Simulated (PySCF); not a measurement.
The same groups moved round the core (pyrrole amino). Isolated molecules, 0 K electronic values unless said otherwise. One relaxed conformer stands for each flexible species; it need not be the lowest. Strings in code marks are SMILES.

Quantity: electronic energy of isomers of C4H6N2 relative to `Nc1ccc[nH]1`, in kJ/mol.

Case: `Nc1cc[nH]c1`. Geometry of `c1[nH]cc(c1)N` (neutral, multiplicity 1, Å):

```xyz
12

N     -2.0398    -0.2406    -0.2388
C     -0.6572    -0.0903    -0.0820
C      0.0971     1.0457    -0.4733
C      1.4185     0.7668    -0.2240
N      1.4923    -0.4837     0.2931
C      0.2336    -1.0243     0.3927
H     -2.4270    -0.9568     0.3570
H     -2.5400     0.6233    -0.0916
H     -0.2898     1.9588    -0.8994
H      2.3009     1.3663    -0.3787
H      2.3373    -0.9465     0.5686
H      0.0743    -2.0188     0.7764
```

Question: What is the computed electronic energy of isomers of C4H6N2 relative to `Nc1ccc[nH]1` (B3LYP-D3(BJ)/def2-TZVP // PBE0-D4/def2-TZVP (PySCF))?

Answer: 9.06 kJ/mol.
